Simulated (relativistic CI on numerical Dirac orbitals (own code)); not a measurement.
Calculated levels, Bh⁵¹⁺

Calculated at this level of theory: Dirac-Coulomb-Breit CI, orbitals from a KLI potential per configuration, QED by a radiative potential, unscaled Slater integrals (own radial code, finite nucleus).

Configuration list (outside the closed core [Ar] 3d10): 4s2 4p6 4d10 4f10, 4s2 4p6 4d9 4f11, 4s2 4p6 4d8 4f12, 4s2 4p6 4d10 4f9 5s, 4s2 4p5 4d10 4f11, 4s2 4p6 4d10 4f8 5s2, 4s2 4p6 4d10 4f9 5p, 4s2 4p6 4d10 4f8 5s 5p, 4s2 4p6 4d9 4f10 5s, 4s2 4p4 4d10 4f12, 4s 4p6 4d10 4f11, 4s2 4p5 4d9 4f12, 4p6 4d10 4f12, 4s 4p6 4d9 4f12, 4p6 4d10 4f11 5s, 4p6 4d10 4f11 5p, 4p6 4d10 4f10 5s2. Levels of other configurations are missing.

The lowest level is 4s2 4p6 4d10 4f10 5I_8, with 50 % of that term; Hund's rules for 4s2 4p6 4d10 4f10 give 5I with J = 8, in agreement.

```
No.      Configuration  Term   J  E (cm⁻¹)   %  Lifetime (s)   jj configuration (%)
  1  4s2 4p6 4d10 4f10    5I   8         0  50                         4f7/2^4 (97)
  2  4s2 4p6 4d10 4f10    3G   5     61223  47                         4f7/2^4 (98)
  3  4s2 4p6 4d10 4f10    3D   2     69891  29                         4f7/2^4 (99)
  4  4s2 4p6 4d10 4f10    3H   6    105326  48      3.05e-02           4f7/2^4 (93)
  5  4s2 4p6 4d10 4f10    3F   4    120219  50      2.48e+00           4f7/2^4 (95)
  6  4s2 4p6 4d10 4f10    3F   4    127648  37      5.66e-02           4f7/2^4 (96)
  7  4s2 4p6 4d10 4f10    1D   2    178058  28      5.27e-03           4f7/2^4 (91)
  8  4s2 4p6 4d10 4f10    5I   7    230315  73      2.39e-06   4f5/2^5 4f7/2^5 (98)
  9  4s2 4p6 4d10 4f10    5I   8    263647  39      3.79e-06   4f5/2^5 4f7/2^5 (95)
 10  4s2 4p6 4d10 4f10    3P   0    271936  55      2.17e-01           4f7/2^4 (87)
 11  4s2 4p6 4d10 4f10    5F   5    288390  37      3.77e-06   4f5/2^5 4f7/2^5 (97)
 12  4s2 4p6 4d10 4f10    3G   4    290827  38      2.79e-06   4f5/2^5 4f7/2^5 (99)
 13  4s2 4p6 4d10 4f10    5G   6    296874  40      7.73e-06   4f5/2^5 4f7/2^5 (95)
 14  4s2 4p6 4d10 4f10    5F   3    302691  40      4.72e-06   4f5/2^5 4f7/2^5 (99)
 15  4s2 4p6 4d10 4f10    3D   1    302986  53      3.49e-06   4f5/2^5 4f7/2^5 (99)
 16  4s2 4p6 4d10 4f10    3L   9    304037  79      2.86e-05  4f5/2^5 4f7/2^5 (100)
 17  4s2 4p6 4d10 4f10    5S   2    305343  36      4.17e-06   4f5/2^5 4f7/2^5 (98)
 18  4s2 4p6 4d10 4f10    5G   5    325072  48      3.74e-06   4f5/2^5 4f7/2^5 (95)
 19  4s2 4p6 4d10 4f10    3I   7    327309  50      2.13e-05   4f5/2^5 4f7/2^5 (97)
 20  4s2 4p6 4d10 4f10    3M  10    335034  82      7.92e-03   4f5/2^5 4f7/2^5 (98)
 21  4s2 4p6 4d10 4f10    5D   4    339141  31      5.96e-06   4f5/2^5 4f7/2^5 (95)
 22  4s2 4p6 4d10 4f10    3F   3    339321  45      3.33e-06   4f5/2^5 4f7/2^5 (98)
 23  4s2 4p6 4d10 4f10    1I   6    356191  33      2.26e-05   4f5/2^5 4f7/2^5 (97)
 24  4s2 4p6 4d10 4f10    3G   5    361952  30      9.19e-06   4f5/2^5 4f7/2^5 (96)
 25  4s2 4p6 4d10 4f10    5D   3    371077  41      4.05e-06   4f5/2^5 4f7/2^5 (97)
 26  4s2 4p6 4d10 4f10    3H   4    373805  35      9.91e-06   4f5/2^5 4f7/2^5 (98)
 27  4s2 4p6 4d10 4f10    3H   6    374665  27      6.97e-06   4f5/2^5 4f7/2^5 (92)
 28  4s2 4p6 4d10 4f10    1D   2    375537  32      2.62e-05   4f5/2^5 4f7/2^5 (93)
 29  4s2 4p6 4d10 4f10    1L   8    387144  40      2.53e-04   4f5/2^5 4f7/2^5 (96)
 30  4s2 4p6 4d10 4f10    1K   7    407035  35      3.03e-05   4f5/2^5 4f7/2^5 (96)
 31  4s2 4p6 4d10 4f10    5D   1    415766  45      3.64e-06   4f5/2^5 4f7/2^5 (94)
 32  4s2 4p6 4d10 4f10    3F   2    417189  55      6.82e-06   4f5/2^5 4f7/2^5 (94)
 33  4s2 4p6 4d10 4f10    1G   4    419863  32      6.62e-06   4f5/2^5 4f7/2^5 (92)
 34  4s2 4p6 4d10 4f10    3G   3    423803  39      2.49e-05   4f5/2^5 4f7/2^5 (94)
 35  4s2 4p6 4d10 4f10    3H   5    436738  45      7.53e-06   4f5/2^5 4f7/2^5 (96)
 36  4s2 4p6 4d10 4f10    5I   6    486838  63      1.30e-06   4f5/2^4 4f7/2^6 (96)
 37  4s2 4p6 4d10 4f10    3G   4    502676  48      1.40e-05   4f5/2^5 4f7/2^5 (88)
 38  4s2 4p6 4d10 4f10    3I   6    511286  42      5.63e-05   4f5/2^5 4f7/2^5 (93)
 39  4s2 4p6 4d10 4f10    3P   0    517724  95      1.80e-05   4f5/2^5 4f7/2^5 (59)
 40  4s2 4p6 4d10 4f10    3F   3    519347  50      6.49e-06   4f5/2^5 4f7/2^5 (96)
 41  4s2 4p6 4d10 4f10    5I   5    521308  35      1.87e-06   4f5/2^4 4f7/2^6 (94)
 42  4s2 4p6 4d10 4f10    5F   2    530542  30      3.71e-06   4f5/2^4 4f7/2^6 (50)
 43  4s2 4p6 4d10 4f10    3I   7    531834  30      2.06e-06   4f5/2^4 4f7/2^6 (94)
 44  4s2 4p6 4d10 4f10    5I   4    532263  29      1.60e-06   4f5/2^4 4f7/2^6 (95)
 45  4s2 4p6 4d10 4f10    3K   8    534378  38      2.09e-06   4f5/2^4 4f7/2^6 (98)
 46  4s2 4p6 4d10 4f10    3P   1    536361  51      4.60e-06   4f5/2^5 4f7/2^5 (60)
 47  4s2 4p6 4d10 4f10    5F   2    541553  36      2.61e-06   4f5/2^4 4f7/2^6 (68)
 48  4s2 4p6 4d10 4f10    3G   3    546935  38      1.75e-06   4f5/2^4 4f7/2^6 (97)
 49  4s2 4p6 4d10 4f10    3H   5    549447  50      1.27e-05   4f5/2^5 4f7/2^5 (90)
 50  4s2 4p6 4d10 4f10    5S   2    561880  28      2.08e-06   4f5/2^4 4f7/2^6 (89)
 51  4s2 4p6 4d10 4f10    3M   9    563558  79      3.31e-06  4f5/2^4 4f7/2^6 (100)
 52  4s2 4p6 4d10 4f10    5G   4    565197  53      1.55e-06   4f5/2^4 4f7/2^6 (96)
 53  4s2 4p6 4d10 4f10    3F   4    569088  27      3.12e-06   4f5/2^4 4f7/2^6 (97)
 54  4s2 4p6 4d10 4f10    3P   1    569342  57      3.18e-06   4f5/2^4 4f7/2^6 (61)
 55  4s2 4p6 4d10 4f10    3H   6    575646  46      3.42e-06   4f5/2^4 4f7/2^6 (95)
 56  4s2 4p6 4d10 4f10    1L   8    580586  40      4.86e-06   4f5/2^4 4f7/2^6 (95)
 57  4s2 4p6 4d10 4f10    3F   2    585183  36      2.23e-06   4f5/2^4 4f7/2^6 (95)
 58  4s2 4p6 4d10 4f10    5D   3    588334  35      3.04e-06   4f5/2^4 4f7/2^6 (97)
 59  4s2 4p6 4d10 4f10    3K   7    592243  37      4.35e-06   4f5/2^4 4f7/2^6 (95)
 60  4s2 4p6 4d10 4f10    3I   5    595307  39      3.09e-06   4f5/2^4 4f7/2^6 (91)
 61  4s2 4p6 4d10 4f10    3P   0    604450  72      3.93e-06   4f5/2^4 4f7/2^6 (76)
 62  4s2 4p6 4d10 4f10    3I   6    606494  41      3.79e-06   4f5/2^4 4f7/2^6 (95)
 63  4s2 4p6 4d10 4f10    3F   4    623149  38      2.60e-06   4f5/2^4 4f7/2^6 (98)
 64  4s2 4p6 4d10 4f10    3H   5    624602  49      3.18e-06   4f5/2^4 4f7/2^6 (96)
 65  4s2 4p6 4d10 4f10    1N  10    625182  82      7.30e-06   4f5/2^4 4f7/2^6 (98)
 66  4s2 4p6 4d10 4f10    5D   2    633568  51      1.68e-06   4f5/2^4 4f7/2^6 (96)
 67  4s2 4p6 4d10 4f10    3F   3    640851  53      3.15e-06   4f5/2^4 4f7/2^6 (95)
 68  4s2 4p6 4d10 4f10    3K   6    647346  50      2.28e-06   4f5/2^4 4f7/2^6 (98)
 69  4s2 4p6 4d10 4f10    1L   8    653013  52      6.42e-06   4f5/2^4 4f7/2^6 (97)
 70  4s2 4p6 4d10 4f10    3H   4    655015  40      3.82e-06   4f5/2^4 4f7/2^6 (98)
```

Energies count from the lowest computed level; lifetimes are radiative, by E1, M1, E2, M2 decay to levels of this space only; some are left blank where a channel outside the calculation adds to the decay or the decay crosses a small, uncertain gap. Filled j subshells are mostly left out of the jj labels.

The mean weight of the leading LS term, summed over parents, in these 70 levels is 45 %, and that of the leading jj configuration (from the same eigenvectors) 93 %, so jj coupling describes them better and the LS labels are nominal.

At this charge energies of transitions that change n are usually good to better than 1 %, and those within a shell (Δn = 0) to a few per cent.

LS names give the leading component of a level, which can be under half, so a name can repeat, a term be missing and a line seem to break the LS rules.

Run time: the run behind this needed 21 s of wall time on one thread (processor not recorded).
